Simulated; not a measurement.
Born–Oppenheimer molecular dynamics of CH$_{6}$AlF$_{3}$ (11 atoms, charge 0, multiplicity 1). It starts from a rough guess of a transition structure, not a stationary point.

These are results of an electronic-structure code, UKS PBE0-D4/6-31G, not measurements.

| Property | Result |
| --- | --- |
| ensemble | NVE (velocity Verlet) |
| time step | 0.5 fs |
| steps asked | 150 |
| starting velocities drawn for | 1000 K |
| seed | 59015 |

Frames 0.5 fs apart, positions in Å.

Velocities at 65 fs (Å/ps):

```
Al 0.36 8.34 2.95
H 33.76 -59.51 4.91
C 2.98 -2.84 -7.74
F 6.71 -0.43 0.38
H 23.80 -12.22 8.16
F -5.18 0.64 0.51
H -23.05 -51.40 -37.50
F -3.67 0.11 0.61
H -2.82 -63.54 16.02
H -36.85 21.91 -3.56
H 0.17 -30.66 -2.94
```

```xyz
11
Properties=species:S:1:pos:R:3 time_fs=65 energy_less_start_eV=0.029 T=980
Al -0.240 0.604 0.225
H 0.500 -4.007 -0.026
C -1.213 -0.029 -1.520
F -1.486 0.530 1.653
H 2.234 0.222 1.651
F 1.384 1.213 0.129
H 1.065 -4.397 0.424
F 1.867 -0.480 2.095
H -1.637 0.901 -2.002
H -1.933 -0.829 -1.249
H -0.510 -0.448 -2.359
11
Properties=species:S:1:pos:R:3 time_fs=65.5 energy_less_start_eV=-0.082 T=1071
Al -0.240 0.609 0.227
H 0.519 -4.038 -0.023
C -1.212 -0.031 -1.524
F -1.483 0.530 1.653
H 2.247 0.218 1.653
F 1.381 1.214 0.129
H 1.052 -4.421 0.404
F 1.865 -0.480 2.096
H -1.639 0.868 -1.993
H -1.951 -0.817 -1.251
H -0.511 -0.463 -2.359
11
Properties=species:S:1:pos:R:3 time_fs=66 energy_less_start_eV=-0.141 T=1120
Al -0.240 0.613 0.228
H 0.540 -4.070 -0.017
C -1.209 -0.032 -1.528
F -1.479 0.530 1.653
H 2.262 0.218 1.653
F 1.379 1.214 0.129
H 1.037 -4.444 0.382
F 1.863 -0.481 2.096
H -1.641 0.834 -1.984
H -1.969 -0.804 -1.254
H -0.515 -0.476 -2.354
11
Properties=species:S:1:pos:R:3 time_fs=66.5 energy_less_start_eV=-0.106 T=1090
Al -0.241 0.616 0.230
H 0.560 -4.103 -0.012
C -1.207 -0.034 -1.532
F -1.475 0.529 1.653
H 2.280 0.222 1.650
F 1.376 1.214 0.130
H 1.022 -4.467 0.360
F 1.861 -0.481 2.097
H -1.646 0.802 -1.975
H -1.986 -0.788 -1.257
H -0.520 -0.487 -2.345
11
Properties=species:S:1:pos:R:3 time_fs=67 energy_less_start_eV=0.002 T=1003
Al -0.241 0.620 0.231
H 0.578 -4.132 -0.009
C -1.204 -0.036 -1.535
F -1.470 0.529 1.652
H 2.298 0.228 1.645
F 1.373 1.215 0.130
H 1.010 -4.493 0.341
F 1.858 -0.481 2.097
H -1.653 0.774 -1.967
H -2.001 -0.771 -1.260
H -0.527 -0.497 -2.332
11
Properties=species:S:1:pos:R:3 time_fs=67.5 energy_less_start_eV=0.082 T=939
Al -0.242 0.624 0.233
H 0.589 -4.157 -0.011
C -1.200 -0.039 -1.539
F -1.466 0.529 1.651
H 2.317 0.234 1.641
F 1.371 1.215 0.131
H 1.004 -4.524 0.327
F 1.856 -0.482 2.098
H -1.663 0.753 -1.963
H -2.015 -0.753 -1.263
H -0.536 -0.506 -2.316
11
Properties=species:S:1:pos:R:3 time_fs=68 energy_less_start_eV=0.050 T=964
Al -0.244 0.627 0.234
H 0.593 -4.175 -0.019
C -1.197 -0.042 -1.542
F -1.460 0.530 1.649
H 2.334 0.239 1.636
F 1.368 1.215 0.132
H 1.005 -4.561 0.319
F 1.854 -0.482 2.098
H -1.677 0.739 -1.962
H -2.027 -0.734 -1.266
H -0.546 -0.514 -2.298
11
Properties=species:S:1:pos:R:3 time_fs=68.5 energy_less_start_eV=-0.053 T=1046
Al -0.245 0.631 0.236
H 0.590 -4.188 -0.033
C -1.193 -0.046 -1.545
F -1.455 0.530 1.648
H 2.349 0.242 1.633
F 1.365 1.216 0.133
H 1.013 -4.604 0.316
F 1.851 -0.483 2.099
H -1.695 0.732 -1.966
H -2.037 -0.716 -1.269
H -0.556 -0.522 -2.278
11
Properties=species:S:1:pos:R:3 time_fs=69 energy_less_start_eV=-0.124 T=1105
Al -0.247 0.634 0.238
H 0.584 -4.196 -0.049
C -1.188 -0.051 -1.547
F -1.449 0.530 1.646
H 2.363 0.242 1.632
F 1.362 1.216 0.134
H 1.024 -4.650 0.316
F 1.849 -0.483 2.099
H -1.716 0.733 -1.973
H -2.045 -0.697 -1.272
H -0.565 -0.530 -2.259
11
Properties=species:S:1:pos:R:3 time_fs=69.5 energy_less_start_eV=-0.114 T=1098
Al -0.249 0.637 0.239
H 0.577 -4.204 -0.066
C -1.184 -0.055 -1.548
F -1.443 0.530 1.644
H 2.373 0.238 1.632
F 1.359 1.216 0.135
H 1.036 -4.697 0.317
F 1.847 -0.483 2.099
H -1.738 0.739 -1.982
H -2.051 -0.679 -1.273
H -0.571 -0.539 -2.241
11
Properties=species:S:1:pos:R:3 time_fs=70 energy_less_start_eV=-0.042 T=1039
Al -0.251 0.640 0.241
H 0.572 -4.214 -0.082
C -1.180 -0.059 -1.549
F -1.437 0.531 1.642
H 2.380 0.230 1.635
F 1.357 1.217 0.136
H 1.047 -4.743 0.316
F 1.845 -0.482 2.099
H -1.760 0.749 -1.994
H -2.056 -0.662 -1.274
H -0.575 -0.550 -2.226
11
Properties=species:S:1:pos:R:3 time_fs=70.5 energy_less_start_eV=0.043 T=969
Al -0.254 0.643 0.242
H 0.570 -4.227 -0.095
C -1.176 -0.064 -1.549
F -1.431 0.531 1.639
H 2.384 0.219 1.639
F 1.354 1.217 0.137
H 1.055 -4.785 0.313
F 1.844 -0.482 2.099
H -1.781 0.760 -2.007
H -2.060 -0.647 -1.274
H -0.576 -0.563 -2.214
```

Of the whole run (75 fs, mean temperature of the second half 1123 K): The conserved energy stayed within 1.1 meV per atom of its start (net change 0.97 meV per atom), so the integration is sound. A run of 0.075 ps of so small a system gives no equilibrium averages. The orbitals were unrestricted but ended closed-shell. Limits of this set-up: no polarisation functions.

Run time: 11 min on 1 thread of Arm Neoverse V1, on a shared host, peak memory 0.19 GiB.
